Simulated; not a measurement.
# CH4BrSi−: structure from calculated spectroscopic constants

These gas-phase data were calculated for one isomer of CH4BrSi− at PBE0-D3(BJ)/def2-SVPD (harmonic, unscaled wavenumbers; equilibrium rotational constants with average atomic masses):

```
rotational constants            : 12.89, 2.421, 2.104 GHz
all wavenumbers above 1500 cm⁻¹ : 3115, 3091, 2999, 1928
```

Candidates:

(1) `C[SiH-]Br`, a singlet
(2) `[CH2-][SiH2]Br`, a singlet

Q: Which candidate do the data belong to?

A: Candidate (1). 3 modes lie between 2750 and 3290 cm⁻¹, one for each C–H bond, while (2) has 2.

The same quantities for all candidates:

```tsv
	rotational constants (GHz)	wavenumbers above 1500 cm⁻¹	E above the lowest, PBE0-D3(BJ)/def2-SVPD (kcal/mol)
(1)	12.89, 2.421, 2.104	3115, 3091, 2999, 1928	0.0
(2)	20.33, 1.992, 1.878	3199, 3111, 2182, 2180	12.4
```

Harmonic stretches to hydrogen usually lie a few per cent above observed fundamentals. Each candidate is one conformer. Programs: an electronic-structure code.

Run times: 4 timed runs behind this (inputs of 7 atoms) took 34 s to 3 min of wall time each, on 2 threads of Intel Xeon at 2.5 GHz (Skylake/Cascade Lake). The hosts were shared, and the program was a development build.
